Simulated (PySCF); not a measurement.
Order these species by their calculated properties.

Species are written as SMILES; each is one conformer at its optimised geometry, gas phase, non-relativistic unless stated. Electronic properties by PySCF.

Dipoles, sizes and rotational constants follow the conformer. The torsions of the flexible species, by atom-mapped SMILES:
- `[CH2:1]=[C:2]=[C:3]([SiH2:4][CH3:5])[CH:6]([Cl:7])[Cl:8]`: C2–C3–Si4–C5 24°, C2–C3–C6–Cl7 -7°
- `[PH2:1][PH2:2]`: H–P1–P2–H 180°, H–P1–P2–H 87°
- `[SiH3:1][CH2:2][C@@:3]1([Cl:4])[C@@H:5]2[C@@H:6]([Cl:7])[C@H:8]12`: Si1–C2–C3–Cl4 -56°
- `[CH3:1][SiH2:2][C@@H:3]1[C:4]([Cl:5])=[CH:6][C@@H:7]1[Cl:8]`: C1–Si2–C3–C4 31°
- `[Cl:1][CH:2]([Cl:3])[SiH2:4][C:5]1=[CH:6][CH2:7][CH2:8]1`: Cl1–C2–Si4–C5 59°, C2–Si4–C5–C6 -166°

The conformers of `ClC1=C[SiH2]C[C@@H](Cl)C1`, `C[C@@H]1[SiH2][C@@H](Cl)C=C1Cl` and `Cl[C@@H]1[C@H]2C[SiH2][C@]1(Cl)C2` aren't listed.

Question: Rank by static isotropic polarisability, highest first (wB97X-D/def2-SVPD at GFN2-xTB geometries).
A. `C=C=C([SiH2]C)C(Cl)Cl` (C5H8Cl2Si)
B. `ClC1=C[SiH2]C[C@@H](Cl)C1` (C5H8Cl2Si)
C. `PP` (P2H4)
D. `C1(Cl)=C[C@@H]([SiH2][C@H]1C)Cl` (C5H8Cl2Si)
E. `Cl[C@@H]1[C@H]2C[SiH2][C@]1(Cl)C2` (C5H8Cl2Si)

Answer: A (116.2 au), D (110.2 au), B (107.6 au), E (104.0 au), C (54.0 au).

Question: Rank by lowest triplet excitation (Tamm–Dancoff), lowest first (TDA wB97X-D/def2-SVPD at GFN2-xTB geometries).
A. `[SiH3]C[C@@]1(Cl)[C@@H]2[C@@H](Cl)[C@@H]21` (C5H8Cl2Si)
B. `c1ccc(C#CC)s1` (C7H6S)
C. `C=C=C([SiH2]C)C(Cl)Cl` (C5H8Cl2Si)
D. `Cl[C@@H]1[C@@H]2C[C@]1([SiH2]C2)Cl` (C5H8Cl2Si)
E. `PP` (P2H4)
F. `C[C@@H]1[SiH2][C@@H](Cl)C=C1Cl` (C5H8Cl2Si)

Answer: B (3.21 eV), F (4.16 eV), C (4.55 eV), E (4.87 eV), D (6.16 eV), A (6.68 eV).

Question: By how much do the two ends of that ranking differ?

Answer: By 3.47 eV, between `[SiH3]C[C@@]1(Cl)[C@@H]2[C@@H](Cl)[C@@H]21` and `CC#Cc1cccs1`.

Question: Rank by HOMO energy, highest first (wB97X-D/def2-SVPD at GFN2-xTB geometries).
A. `[C@H]1([C@@H]2C[C@]1([SiH2]C2)Cl)Cl` (C5H8Cl2Si)
B. `[C@@H]1(Cl)[SiH2][C@H](C(=C1)Cl)C` (C5H8Cl2Si)
C. `C=C=C([SiH2]C)C(Cl)Cl` (C5H8Cl2Si)
D. `PP` (P2H4)

Answer: D (-8.58 eV), B (-9.22 eV), A (-9.44 eV), C (-9.68 eV).

Question: Rank by HOMO–LUMO gap, highest first (wB97X-D/def2-SVPD at GFN2-xTB geometries).
A. `[SiH3]C[C@@]1(Cl)[C@@H]2[C@@H](Cl)[C@@H]21`
B. `CC#Cc1cccs1`
C. `[C@@H]1(Cl)[C@@H]2C[C@]1([SiH2]C2)Cl`
D. `C=C=C([SiH2]C)C(Cl)Cl`

Answer: A (11.83 eV), C (10.93 eV), D (10.63 eV), B (8.67 eV).

Question: By how much do the two ends of that ranking differ?

Answer: By 3.16 eV, between `[SiH3]C[C@@]1(Cl)[C@@H]2[C@@H](Cl)[C@@H]21` and `CC#Cc1cccs1`.

Question: Rank by smallest rotational constant, lowest first (GFN2-xTB).
A. `C[SiH2][C@@H]1C(Cl)=C[C@@H]1Cl` (C5H8Cl2Si)
B. `[O-][n+]1cccnc1Cl` (C4H3ClN2O)
C. `PP` (P2H4)
D. `s1c(ccc1)C#CC` (C7H6S)

Answer: A (0.698 GHz), D (0.792 GHz), B (1.111 GHz), C (6.185 GHz).

Question: Rank by electronic spatial extent ⟨r²⟩ about the centre of nuclear charge, highest first (wB97X-D/def2-SVPD at GFN2-xTB geometries).
A. `c1sc(C#CC)cc1` (C7H6S)
B. `ClC(Cl)[SiH2]C1=CCC1` (C5H8Cl2Si)
C. `C=C=C([SiH2]C)C(Cl)Cl` (C5H8Cl2Si)
D. `[SiH3]C[C@@]1(Cl)[C@@H]2[C@@H](Cl)[C@@H]21` (C5H8Cl2Si)
E. `PP` (P2H4)
F. `C[SiH2][C@@H]1C(Cl)=C[C@@H]1Cl` (C5H8Cl2Si)

Answer: D (2051 bohr²), C (1883 bohr²), B (1737 bohr²), F (1657 bohr²), A (1412 bohr²), E (237 bohr²).

Run times: 10 timed runs behind this (inputs of 6 to 16 atoms) needed 2.9 s to 2.1 min of wall time each (median 43 s), on one thread of various AMD EPYC and Arm Neoverse processors (where recorded). Some hosts were shared with other jobs.
